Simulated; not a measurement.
A geometry optimisation was started from the structure below. [TiH(OH)4]−, start shape: trigonal bipyramidal, trans H/O.

```xyz
10

Ti    -0.0879     0.0000     0.3974
H     -0.0879     0.0000     2.3625
O     -0.0879     0.0000    -1.9277
H      0.7912     0.0000    -2.3376
O      2.2372     0.0000     0.3974
H      2.6471     0.0000     1.2765
O     -1.2505     2.0136     0.3974
H     -1.4554     2.3686    -0.4817
O     -1.2505    -2.0136     0.3974
H     -1.4554    -2.3686    -0.4817
```
Charge -1, spin multiplicity 1.

Level of theory: B3LYP (VWN5)-D3(BJ)/def2-TZVPD, restricted as run.

After 13 energy evaluations the energy has fallen by 428.8 kJ/mol and the intended bonds are there, in a shape that is distorted trigonal bipyramidal, trans H/O. The end point (Cs): first-order saddle, 69i cm⁻¹. The lowest imaginary mode moves mainly H2, H8, H10, O5. The symmetry of the start probably held the run here.
Pushed off the saddle, the structure relaxes by a further 22.30 kJ/mol and now the bonds are those of the previous point, in a shape that is distorted trigonal bipyramidal, trans O/O (now against before: O–Ti 1.88/1.89/1.95 against 1.87/1.93 Å; sorted bond angles differing by up to 41°; H–O–Ti–O torsions 0/4/88° against 0/7/78/87°). The end point (Cs): minimum.

Final distances Ti1–H2 1.776 Å, Ti1–O3 1.887 Å, Ti1–O5 1.949 Å, Ti1–O7 1.884 Å, Ti1–O9 1.887 Å; angles at Ti1 80, 82, 91, 91, 98, 98, 118, 121, 121, 162°.

Bonds are judged by distance (1.2 times the sum of covalent radii, 1.32 for bridging hydrogen, 1.5 where pieces are held stiffly; atoms across a flat four-ring of two O, N, S or halogen bridges, and doubly bridged s-block atoms, are not joined).
